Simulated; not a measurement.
Reactions of CH₆BClSi, SMILES `C[SiH2]BCl`.

Calculated with an electronic-structure code (gas phase, PBE0-D4/def2-TZVP geometries, no zero-point term in ΔE). CCSD(T)/CBS adds triple-zeta CCSD(T) − MP2 to the extrapolated MP2 energy (def2 sets, frozen cores). This one scheme is used for every species. Triplets are unrestricted, without spin–orbit coupling. def2 core potentials past Kr. For Br, Sb, Te outer-core shells are correlated without core-valence functions, which leaves a few kJ/mol of doubt a bond. Scalar relativity is left out up to krypton. One conformer a species, not always the lowest.

```tsv
reaction	CCSD/CBS(def2) (kJ/mol)	MP2/CBS(def2) (kJ/mol)	HF/CBS(def2) (kJ/mol)
`C[SiH2]BCl` + `N[SiH3]` → `C[SiH2]N[SiH3]` + `BCl`	-81	-86	-95
`C[SiH2]BCl` + `OB(O)[TeH]` → `C[SiH2][Te]B(O)O` + `BCl`	-92	-107	-93
`C[SiH2]BCl` + HBr → `C[SiH2]BBr` + HCl	2	1	9
`C[SiH2]BCl` + `[SH][SbH2]` → `C[SiH2][S][SbH2]` + `BCl`	-86	-100	-88
`C[SiH2]BCl` + H₂ → `B[SiH2]C` + HCl	78	92	59
`C[SiH2]BCl` + NH₃ → `C[SiH2]BN` + HCl	-46	-44	-44
`C[SiH2]BCl` → `[SiH3]BCl` + `[CH2]` (triplet)	466	492	325
`C[SiH2]BCl` + `OC(F)F` → `C[SiH2]OC(F)F` + `BCl`	-107	-112	-128
`C[SiH2]BCl` + H₂S → `S[SiH2]BCl` + CH₄	-63	-69	-62
`C[SiH2]BCl` + `C#CS` → `C#CSB[SiH2]C` + HCl	37	-4	104
```

Question: Give the CCSD(T)/CBS values in the same order. (Best estimate.)

Answer: the program gave: -79, -92, 2, -87, 84, -45, 477, -105, -64, 21 kJ/mol.

Largest T1 diagnostic: 0.014, for `[SiH3]BCl`.

Wall times of runs on species here (2 to 13 atoms): PBE0-D4/def2-TZVP relaxation (24 runs), 0.15 to 74 s each on 2 to 4 threads, plus one NVIDIA H100 GPU for one of the runs; PBE0-D4/def2-TZVP vibrational analysis (20 runs), 0.15 s to 4.9 min each on 2 to 4 threads. They ran on various AMD EPYC, Arm Neoverse and Intel Xeon processors (where recorded). Some hosts and some GPUs were shared, so the times are rough. The program was a development build.
